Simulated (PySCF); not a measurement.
strontium atom (Sr), singlet (core potentials on Sr). Base run: HF/def2-TZVP in PySCF.

PySCF was given this input:
```python
from pyscf import gto, scf

mol = gto.M(
    atom='''
Sr    0.000000    0.000000    0.000000
''',
    basis='def2-tzvp',
    ecp={'Sr': 'def2-tzvp'},
    charge=0,
    spin=0,
    verbose=4,
)

mf = scf.RHF(mol)
mf.kernel()
```

The base run was repeated with changes; each row names its change, and settings that it needs were set with it.

```tsv
change	ΔE vs base (kcal/mol)	<S^2>	SCF cycles	outcome
base	0.000	0.000	7	converged
charge = 1; multiplicity = 2	109.4	0.750	6	converged
charge = 2; multiplicity = 1	350.2	0.000	6	converged
charge = 0; multiplicity = 5	566.6	6.005	17	converged
charge = 1; multiplicity = 2; reference = restricted open-shell	109.5	0.750	6	converged
charge = -1; multiplicity = 2	8.14	0.883	11	converged
reference = unrestricted	0.000	0.000	7	converged
charge = 0; multiplicity = 3	22.75	2.000	9	converged
charge = 1; multiplicity = 4	-	-	50	not converged
```

Open shells are given as the SCF converged; they aren't shown to be the lowest states, and a large step between rows can be another state.

All states are at the same geometry, so the differences are vertical. Another spin state of an ion may lie lower. Anions depend strongly on diffuse functions, and one that lies above the neutral species isn't bound at this level. A row whose <S^2> is well above S(S+1) is a mixture of spin states.
